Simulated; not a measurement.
Results of a calculation; reference values are marked as such.
Am3+, configuration [Rn] 5f6 (the NIST ground configuration). Level of theory: Dirac Kohn-Sham, PBE, spin-unpolarised, spherical densities, finite nucleus; open shells are shared between the two j in proportion to 2j + 1; Fermi nuclear charge, rms radius 5.9048 fm (a radial shooting solver on a logarithmic mesh with Libxc functionals). Some entries of the table are withheld. Estimate them.

| orbital | occ. | eigenvalue (eV) | <1/r> (bohr^-1) |
|---|---|---|---|
| 1s1/2 | 2 | -125105.2 | 129.8 |
| 2s1/2 | 2 | -23676.66 | 33.07 |
| 2p1/2 | 2 | -22886.01 | 33.07 |
| 2p3/2 | 4 | -18391.96 | 23.65 |
| 3s1/2 | 2 | -6058.705 | 11.99 |
| 3p1/2 | 2 | -5691.880 | 11.91 |
| 3p3/2 | 4 | -4647.695 | 9.417 |
| 3d3/2 | 4 | -4062.394 | (1) |
| 3d5/2 | 6 | -3854.367 | (2) |
| 4s1/2 | 2 | -1592.385 | 5.146 |
| 4p1/2 | 2 | -1424.098 | 5.040 |
| 4p3/2 | 4 | -1147.456 | 4.184 |
| 4d3/2 | 4 | -878.6310 | 4.007 |
| 4d5/2 | 6 | -828.2774 | 3.836 |
| 4f5/2 | 6 | -474.4762 | 3.581 |
| 4f7/2 | 8 | -460.9914 | 3.517 |
| 5s1/2 | 2 | -378.9393 | 2.307 |
| 5p1/2 | 2 | -311.7550 | 2.197 |
| 5p3/2 | 4 | -243.6906 | 1.875 |
| 5d3/2 | 4 | -144.7691 | 1.655 |
| 5d5/2 | 6 | -134.5994 | 1.590 |
| 6s1/2 | 2 | -77.2030 | 0.9750 |
| 6p1/2 | 2 | -57.2668 | 0.8694 |
| 6p3/2 | 4 | -45.8829 | 0.7383 |
| 5f5/2 | 2.57143 | -30.0425 | 1.078 |
| 5f7/2 | 3.42857 | -28.7648 | 1.050 |
| 6d3/2 | 0 | -23.4745 | 0.5285 |
| 7s1/2 | 0 | (3) | 0.4055 |
| 6d5/2 | 0 | -22.5256 | 0.5073 |
| 7p1/2 | 0 | -18.0219 | 0.3536 |
| 7p3/2 | 0 | -15.9625 | 0.3186 |

Answer. 
(1) 3d3/2 <1/r> (bohr^-1): 9.321
(2) 3d5/2 <1/r> (bohr^-1): 8.834
(3) 7s1/2 eigenvalue (eV): -22.8690

The run behind this took 0.22 s (wall time) on one thread (processor not recorded).
